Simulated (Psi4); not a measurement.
C5H7Br (SMILES C=CCC(=C)Br), singlet, at a GFN2-xTB geometry.

Here is a job for Psi4.
```
memory 2 GB

molecule {
0 1
C     2.88612544   -1.86078970    0.94343749
C     2.09677867   -1.45459471   -0.03224580
C     1.31154206   -0.18033340   -0.00163922
C    -0.16752766   -0.41217871   -0.01578783
C    -0.80138179   -1.56036214    0.12171915
Br   -1.18315367    1.20562932   -0.23635296
H     3.01171776   -1.28822706    1.84796023
H     3.44528113   -2.77844892    0.87997730
H     1.98531709   -2.04359048   -0.93318160
H     1.56678802    0.39950766    0.89124608
H     1.57542450    0.42948808   -0.87310910
H    -0.25260830   -2.47615657    0.25973441
H    -1.87476217   -1.63004695    0.10682358
}

set {
  basis def2-sv(p)
}

energy('cam-b3lyp')
print_variables()
```

**Question.** What dipole moment does Psi4 1.11 with CAM-B3LYP/def2-SV(P) give?

**Answer.** 1.55 D

**Question.** Give the number of basis functions at the level CAM-B3LYP/def2-SV(P).

**Answer.** 116

**Question.** Roughly what does it cost on one core?

**Answer.** roughly 30 core-seconds.
